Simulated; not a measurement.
`[CH3][SnH2]/[CH]=C\F` and `C=[CH][SnH2][CH3]` differ in one atom or group.

PBE0-D4/def2-TZVP geometries, multiplicity 1. Each molecule was computed in one conformer, which needn't be the lowest.

Elements past krypton have def2 core potentials.

```tsv
property	`[CH3][SnH2]/[CH]=C\F`
LUMO energy (ωB97M-V/def2-TZVPP) / eV	1.46
HOMO–LUMO gap (PBE0/def2-TZVPP) / eV	7.33
HOMO–LUMO gap (ωB97M-V/def2-TZVPP) / eV	11.27
HOMO energy (ωB97M-V/def2-TZVPP) / eV	-9.81
HOMO energy (PBE/def2-TZVPP) / eV	-6.38
size of the dipole moment (PBE/def2-TZVPP) / D	0.97
```

**Question.** What does the change do to each property? (An estimate is asked.)

**Answer.** The program gave:
```tsv
property	`C=[CH][SnH2][CH3]`	shift
LUMO energy (ωB97M-V/def2-TZVPP) / eV	1.63	0.17
HOMO–LUMO gap (PBE0/def2-TZVPP) / eV	7.60	0.27
HOMO–LUMO gap (ωB97M-V/def2-TZVPP) / eV	11.66	0.39
HOMO energy (ωB97M-V/def2-TZVPP) / eV	-10.03	-0.22
HOMO energy (PBE/def2-TZVPP) / eV	-6.69	-0.31
size of the dipole moment (PBE/def2-TZVPP) / D	0.72	-0.25
```

Dipoles are sizes alone; their direction can turn.

Positive LUMOs are unbound, so they and the gaps depend on the basis.

Wall times of runs on species here (12 atoms): B97M-V/def2-TZVPP single point, 4.5 s; PBE0-D4/def2-TZVP vibrational analysis, 1.9 min. They ran on 4 threads of Intel Xeon Platinum 8581C. The hosts were shared with other jobs. The program was a development build.
